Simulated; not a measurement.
Values are calculated unless marked as measured or tabulated.
All-electron atom: Pa18+ in [Xe] 4f14 5d5. Code: a radial shooting solver on a logarithmic mesh with Libxc functionals. Model: scalar-relativistic Kohn-Sham, exchange-only LDA, spin-polarised, spherical densities, point nucleus; open shells are filled with parallel spins first (spin-orbit coupling, left out, can overturn this in heavy ions).

X-ray form factor f0, the Fourier transform of the density (f0(0) = 73):

| sin(theta)/lambda (1/angstrom) | f0 (electrons) |
|---|---|
| 0.05 | 72.752 |
| 0.1 | 72.020 |
| 0.15 | 70.834 |
| 0.2 | 69.242 |
| 0.25 | 67.307 |
| 0.3 | 65.098 |
| 0.4 | 60.160 |
| 0.5 | 54.984 |
| 0.6 | 50.000 |
| 0.8 | 41.451 |
| 1 | 34.896 |
| 1.25 | 28.624 |
| 1.5 | 23.734 |
| 2 | 17.304 |

The calculation behind this took 0.31 s on one thread (processor not recorded).
